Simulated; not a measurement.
Species: Po3+. Configuration: [Hg] 6p0.5 7s0.5 (fractional occupations, a model configuration). Calculated with a radial shooting solver on a logarithmic mesh with Libxc functionals: Dirac Kohn-Sham, exchange-only B88, spin-unpolarised, spherical densities, point nucleus; open shells fill j = l - 1/2 first.

Normalised radial functions P(r) = r R(r) (large component), r in bohr:

r	6p3/2
0.001809	0.0021
0.002491	0.0038
0.00343	0.0067
0.004686	0.0115
0.006453	0.0196
0.008816	0.0320
0.01214	0.0508
0.01659	0.0751
0.02284	0.1026
0.0312	0.1215
0.04297	0.1126
0.05918	0.0524
0.08085	-0.0556
0.1113	-0.1579
0.1521	-0.1418
0.2095	0.0425
0.2862	0.2301
0.3941	0.1598
0.5384	-0.1668
0.7414	-0.3837
1.021	-0.1521
1.395	0.3563
1.921	0.7250
2.624	0.6837
3.614	0.3725
4.937	0.1144
6.799	0.0156
9.289	0.0008
12.79	0.0000

6p3/2 (empty): eigenvalue -29.343 eV, 4 radial nodes at r = 0.0697, 0.197, 0.465, 1.13 bohr, <r> = 2.42 bohr, 90 % of the charge inside 3.48 bohr.

Time and hardware: the calculation behind this took 0.28 s (wall time) on one thread of Intel Xeon Platinum 8259CL. The host was shared, so the time is rough.
